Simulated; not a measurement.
Reaction 2 R1 → 3 P1, each structure at its B3LYP-D3(BJ)/def2-SVP stationary point, reached from a drawn start (curvature not checked).
P1: H8O4Si4 (SMILES O1[SiH2]O[SiH2]O[SiH2]O[SiH2]1), charge 0, multiplicity 1.
R1: H12O6Si6 (SMILES O1[SiH2]O[SiH2]O[SiH2]O[SiH2]O[SiH2]O[SiH2]1), charge 0, multiplicity 1.

P less R. No zero-point or thermal terms.

Run with an electronic-structure code (Gaussian orbitals). No computed number here is a measurement.

Question: What reaction energy does HF/cc-pV(D+d)Z give?

Answer: -0.09 eV

Question: Give the reaction energy at the level B3LYP/def2-TZVPP.

Answer: -0.19 eV

Question: Predict the reaction energy from HF/cc-pV(T+d)Z.

Answer: -0.20 eV

The program is a code for electronic structure.
